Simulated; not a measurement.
Ideal-gas functions of `C=C[SiH](Cl)Cl` at 800 K and 1 bar, from a frequency run at PBE0-D4/def2-TZVP.

Molar mass 127.05 g/mol, point group Cs (symmetry number 1), electronic degeneracy 1, moments of inertia 210.438, 245.851, 424.026 u Å². Harmonic wavenumbers (cm⁻¹, unscaled): 71, 170, 172, 184, 322, 522, 528, 598, 737, 798, 803, 1013, 1020, 1039, 1287, 1443, 1669, 2263, 3135, 3163, 3219.

Use S(trans) = R[1.5 ln M + 2.5 ln T − 1.1517]; rotational temperatures θ = 24.2544 K / I; S(rot) = R[ln(√π/σ · √(T³/θAθBθC)) + 1.5]; for each mode x = 1.438777 ν̃/T, S = R[x/(eˣ − 1) − ln(1 − e⁻ˣ)] and H = RT x/(eˣ − 1); 1 cm⁻¹ = 0.0119627 kJ/mol; R = 8.31446 J/(mol·K).

Task: By hand: the entropy, in J/(mol·K).

Result: Translation 189.8. Rotation: θ = 0.1153, 0.0987, 0.0572 K, giving 131.1. Vibration, mode by mode: 25.43, 18.20, 18.10, 17.55, 12.97, 9.14, 9.05, 8.10, 6.55, 5.99, 5.95, 4.39, 4.35, 4.23, 2.97, 2.39, 1.73, 0.73, 0.20, 0.19, 0.17, in all 158.4. Electronic 0.0. Sum 479.3 J/(mol·K).

Task: By hand: H − E and G − E in kJ/mol, counted from the electronic energy.

Result: Zero-point energy ½ × 24156 × 0.0119627 = 144.5; thermal vibration 60.9; translation, rotation and pV give 4 RT = 26.6. H − E = 232.0 kJ/mol, and G − E = 232.0 − 800 × 479.3/1000 = -151.4 kJ/mol.

Vibration gives 33 % of the entropy, 25.4 J/(mol·K) of it from the mode under 150 cm⁻¹: soft modes count most, and the harmonic formula is weakest for them. The sum counts one conformer and one mirror image; others add a mixing term.

Wall times of runs on this molecule (9 atoms): PBE0-D4/def2-TZVP relaxation, 9.5 s; PBE0-D4/def2-TZVP vibrational analysis, 49 s. They ran on 4 threads of AMD EPYC 9R45. The hosts were shared with other jobs. The program was a development build.
